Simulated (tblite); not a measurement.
C6H7OS (doublet state).
InChI=1S/C6H7OS/c7-8-2-1-5-3-6(8)4-5/h1-3,5-6H,4H2/t5-,6+,8+/m0/s1

Calculated harmonic vibrations of the isolated species, GFN2-xTB (tblite), most abundant isotopes, no scaling. Errors from tens to a few hundred cm⁻¹ against measured bands are possible. Open shells enter through the occupations alone, without spin polarisation, and single modes of such species can be off by tens of per cent.

Harmonic wavenumbers (cm⁻¹): 109.7, 195.2, 247.0, 280.4, 354.7, 362.5, 418.8, 472.7, 551.8, 618.8, 696.0, 737.8, 867.7, 883.8, 884.0, 948.0, 981.0, 986.0, 1019.7, 1043.4, 1080.6, 1107.7, 1121.0, 1142.9, 1157.7, 1189.5, 1234.7, 1252.3, 1267.4, 1299.7, 1472.8, 1654.2, 2977.4, 3001.0, 3010.4, 3021.1, 3037.4, 3088.3, 3139.6.

A = 3193, B = 1851, C = 1550 MHz; mass 127.022 u (most abundant isotopes); point group C1, symmetry number 1; spin multiplicity 2.

Q: What is the zero-point energy?

A: Half the sum of the wavenumbers: 24457 cm⁻¹ = 69.93 kcal/mol.

Q: Entropy at 273.15 K, 1 bar (ideal gas, RRHO, classical rotation)?

A: Translation 40.02, rotation 27.69, vibration 13.68, spin (R ln 2) 1.38: S = 82.8 cal/(mol K).

Q: And Cp and H(273.15 K) − H(0)?

A: Cp = 28.27 cal/(mol K), of which vibrations give 20.32 (their classical limit is 39 R = 77.5); H(273.15 K) − H(0) = 4.50 kcal/mol without the zero-point energy, 2.33 from vibrations.

Q: What must be added to the electronic energy to get the Gibbs energy at 273.15 K and 1 bar?

A: ZPE + [H(273.15 K) − H(0)] − T·S = 69.93 + 4.50 − 22.61 = 51.82 kcal/mol.

Q: Blend soft modes into free rotors: weight 1/[1 + (100 cm⁻¹/ν̃)⁴] for the oscillator and the rest for a rotor with moment μB/(μ + B), μ = h/(8π²ν), B = 10⁻⁴⁴ kg m². What vibrational entropy results?

A: 13.54 cal/(mol K) in place of 13.68, which changes −T·S at 273.15 K by +0.04 kcal/mol.

Hindered rotation and anharmonicity are outside this model. The structure is chiral; the term R ln 2 for an equal mix with its mirror image is left out.

Time: 0.53 s wall. Hardware: one thread, AMD EPYC 7B13 (x86_64), no GPU (shared host). This covers the Hessian and the dipole derivatives.
